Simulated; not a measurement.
Reaction (substitution at a C–O bond): `C[O][GeH2][I]` + `O=CO` → `COC=O` + `[OH][GeH2][I]`

Gas-phase electronic energies from the program, PBE0-D4/def2-TZVP geometries. CCSD(T)/CBS adds triple-zeta CCSD(T) − MP2 to the extrapolated MP2 energy (def2 sets, frozen cores). This one scheme is used for every species. DFT in def2-TZVPP. HSE06 is defined as in plane-wave codes. Elements past krypton have def2 core potentials. For Ge, I outer-core shells are correlated without core-valence functions, which leaves a few kJ/mol of doubt a bond. Scalar relativity is left out up to krypton. Each species was taken in one conformer, which may not be the lowest.

`C[O][GeH2][I]`:

```xyz
9

C     0.537    0.236    1.326
O    -0.579   -0.183    0.573
Ge   -0.408   -0.184   -1.192
I    -2.597   -1.004   -2.057
H     1.413   -0.405    1.161
H     0.819    1.274    1.106
H     0.266    0.175    2.382
H    -0.160    1.249   -1.692
H     0.708   -1.159   -1.606
```

`O=CO`:

Cartesian coordinates in Å:
```
O 0.707 0.586 -0.969
C 0.415 0.018 0.039
O -0.827 -0.298 0.411
H 1.129 -0.324 0.802
H -1.425 0.018 -0.283
```

`COC=O`:

Z-matrix (Å, degrees):
```
C
O 1 1.427
H 1 1.091 2 110.5
H 1 1.087 2 105.9 3 119.7
H 1 1.091 2 110.5 3 -120.5
C 2 1.330 1 115.2 3 60.3
O 6 1.196 2 125.8 1 0.0
H 6 1.100 2 109.2 1 180.0
```

`[OH][GeH2][I]`:

```xyz
6

O     0.236   -0.893    1.109
Ge   -0.123   -0.085   -0.423
I     1.068    2.132   -0.506
H     0.004   -0.364    1.876
H    -1.624    0.216   -0.552
H     0.440   -1.006   -1.504
```

| level | ΔE (kcal/mol) | difference from CCSD(T)/CBS |
| --- | --- | --- |
| PBE-D4 | -5.1 | 0.0 |
| r2SCAN-D4 | -5.6 | -0.5 |
| r2SCANh-D4 | -5.5 | -0.4 |
| r2SCAN0-D4 | -5.4 | -0.3 |
| ωB97X-V | -5.0 | 0.1 |
| B2PLYP | -5.3 | -0.2 |
| PBE0 | -5.2 | -0.1 |
| r2SCAN0 | -5.5 | -0.4 |
| HSE06 | -5.2 | -0.1 |
| HF/def2-SVP | -4.2 | 0.9 |
| CCSD/def2-SVP | -4.0 | 1.1 |
| MP2/def2-TZVPP | -5.1 | 0.0 |
| CCSD/def2-TZVPP | -4.8 | 0.3 |
| HF/def2-QZVPP | -5.1 | 0.0 |
| HF/CBS(def2) | -5.1 | 0.0 |
| MP2/CBS(def2) | -5.2 | -0.1 |
| CCSD(T)/CBS | -5.1 | 0 |

Largest T1 diagnostic among the species: 0.016.

At CCSD(T), def2-SVP lies +1.0 kcal/mol from the extrapolated value and def2-TZVPP +0.1 kcal/mol. Leaving LDA and LC-ωPBE aside and taking each functional with its dispersion term where it has one, the values, not all of them listed here, spread over 0.7 kcal/mol, from r2SCAN-D4 to BHLYP-D4.

CCSD(T)/CBS has its own doubt, a few kJ/mol and more with outer-core shells, so smaller differences from it don't rank the levels.

Wall times of runs on species here (5 to 9 atoms): PBE-D4/def2-TZVPP single point (4 runs), 1.4 to 7 s each on 2 to 4 threads; BHLYP-D4/def2-TZVPP single point (4 runs), 1.6 to 10 s each on 2 to 4 threads; r2SCANh-D4/def2-TZVPP single point (4 runs), 2.1 to 14 s each on 2 to 4 threads; wB97X-V/def2-TZVPP single point (4 runs), 3.2 to 26 s each on 2 to 4 threads; PBE0-D4/def2-TZVP relaxation (4 runs), 11 to 74 s each on 2 to 4 threads; CCSD(T)/def2-QZVPP single point, 8 min on 2 threads. They ran on AMD EPYC or AMD EPYC 7571 (where recorded). Some hosts were shared, and the program was a development build.
